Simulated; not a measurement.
Gas-phase electronic energies from the program, PBE0-D4/def2-TZVP geometries. CCSD(T)/CBS adds triple-zeta CCSD(T) − MP2 to the extrapolated MP2 energy (def2 sets, frozen cores). Functionals use def2-TZVPP. B3LYP here is the variant with VWN-RPA as its local correlation; programs differ in this. One conformer a species, not always the lowest.

Reaction (isomerisation): `[CH3][Al]([Cl])[O][SiH3]` → `[SiH3]O[CH2][AlH][Cl]`

Task: Is it downhill or uphill in electronic energy at CCSD(T)/CBS, and by how much? (An estimate is asked.)

Result: the program gave: Uphill: ΔE = +67.2 kcal/mol.

Task: What do these levels give: r2SCAN-D4, ωB97X-V, ωB97M-V, r2SCAN, B3LYP, MP2/def2-TZVPP? (Estimate.)

Result: Computed: r2SCAN-D4 66.3, ωB97X-V 64.8, ωB97M-V 65.6, r2SCAN 66.4, B3LYP 67.6, MP2/def2-TZVPP 69.2 kcal/mol.

Largest T1 diagnostic among the species: 0.011.

The D4 term adds −1.3 kcal/mol with B3LYP and −0.6 kcal/mol with PBE0; it sums over pairs of atoms, weighted by their polarisabilities, and B3LYP, whose exchange is more repulsive, gets the larger term. From PBE to PBE0 (25 % exact exchange), in def2-TZVPP and without D4, ΔE moves by +2.2 kcal/mol.

Wall-clock times of runs on species here (11 atoms): PBE0-D4/def2-TZVPP single point (2 runs), 3.3 to 4.2 s each; PBE0-D4/def2-TZVP vibrational analysis, 3.7 min. They ran on 4 threads of Arm Neoverse V2 (where recorded). Some hosts were shared with other jobs. The program was a development build.
